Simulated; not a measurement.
Ag(CO)(CN) (AgC₂NO). Charge 0, multiplicity 1. Geometry PBE0-D4/def2-SVP.

| atom | x (Å) | y (Å) | z (Å) |
| --- | --- | --- | --- |
| Ag1 | -0.0030 | 0.0009 | -0.0036 |
| C2 | -1.5084 | 1.3559 | -0.2104 |
| O3 | -2.3394 | 2.1052 | -0.3221 |
| C4 | 1.4946 | -1.3444 | 0.2070 |
| N5 | 2.3561 | -2.1176 | 0.3291 |

In the def2 sets Ag takes a core potential; there is no spin–orbit coupling. B3LYP takes the VWN-RPA correlation.

Task: Estimate the orbital energies around the gap (eV) with LDA (SPW92)/def2-TZVP, PBE-D4/def2-TZVP, B3LYP-D4/def2-TZVP, PBE0-D4/def2-TZVP, ωB97X-V/def2-TZVP.

Result: 
| orbital | LDA (SPW92)/def2-TZVP | PBE-D4/def2-TZVP | B3LYP-D4/def2-TZVP | PBE0-D4/def2-TZVP | ωB97X-V/def2-TZVP |
| --- | --- | --- | --- | --- | --- |
| HOMO−5 | -9.47 | -9.21 | -10.73 | -11.04 | -13.53 |
| HOMO−4 | -9.47 | -9.21 | -10.73 | -11.04 | -13.53 |
| HOMO−3 | -8.53 | -8.31 | -9.63 | -9.88 | -12.37 |
| HOMO−2 | -7.65 | -7.35 | -8.27 | -8.49 | -10.85 |
| HOMO−1 | -7.65 | -7.35 | -8.27 | -8.49 | -10.85 |
| HOMO | -7.33 | -7.06 | -8.25 | -8.40 | -10.81 |
| LUMO | -4.31 | -4.01 | -3.30 | -3.03 | -0.80 |
| LUMO+1 | -4.31 | -4.01 | -3.30 | -3.03 | -0.80 |
| LUMO+2 | -1.00 | -0.75 | -0.23 | 0.06 | 1.60 |
| LUMO+3 | -1.00 | -0.75 | -0.19 | 0.12 | 1.89 |
| LUMO+4 | -0.89 | -0.69 | -0.19 | 0.12 | 1.89 |
| LUMO+5 | 0.19 | 0.24 | 0.59 | 0.93 | 2.66 |

Timing: 5 timed runs behind this (inputs of 5 atoms) took 0.55 to 3.2 s of wall time each (median 1.1 s), on 2 threads of AMD EPYC 9R45. Of these: PBE-D4/def2-TZVP single point, 0.85 s; PBE0-D4/def2-TZVP single point, 1.1 s; B3LYP-D4/def2-TZVP single point, 1.3 s; wB97X-V/def2-TZVP single point, 3.2 s. This isn't a like-for-like benchmark. The hosts were shared, so the times are rough. The program was a development build.
